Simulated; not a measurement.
Species: Fr23+. Configuration: [Kr] 4d10 4f14 5s2 5p2 (the NIST ground configuration). Calculated with a radial shooting solver on a logarithmic mesh with Libxc functionals: scalar-relativistic Kohn-Sham, r2SCAN, spin-polarised, spherical densities, finite nucleus; open shells are filled with parallel spins first (spin-orbit coupling, left out, can overturn this in heavy ions); meta-GGA in the generalised Kohn-Sham scheme; Fermi nuclear charge, rms radius 5.6951 fm.

Normalised radial functions P(r) = r R(r), r in bohr:

r          4f down  5s down
0.0005785   0.0000   0.0905
0.0008561   0.0000   0.1193
0.001277    0.0000   0.1555
0.00189     0.0000   0.1969
0.00282     0.0000   0.2414
0.004173    0.0000   0.2780
0.006225    0.0000   0.2894
0.009213    0.0002   0.2462
0.01363     0.0008   0.1162
0.02034     0.0034  -0.1151
0.0301      0.0130  -0.3631
0.04491     0.0470  -0.4203
0.06646     0.1473  -0.0572
0.09915     0.4026   0.5277
0.1467      0.8715   0.4440
0.2172      1.4357  -0.5406
0.324       1.6844  -0.7339
0.4794      1.2863   0.7195
0.7153      0.5596   1.4653
1.059       0.1124   0.6325
1.579       0.0063   0.0632
2.337       0.0001   0.0010

4f down: eigenvalue -786.37 eV, 0 radial nodes, <r> = 0.383 bohr, 90 % of the charge inside 0.592 bohr. 5s down: eigenvalue -717.74 eV, 4 radial nodes at r = 0.0170, 0.0691, 0.178, 0.405 bohr, <r> = 0.693 bohr, 90 % of the charge inside 0.968 bohr.

Run time: the calculation behind this took 0.25 s on one thread (processor not recorded).
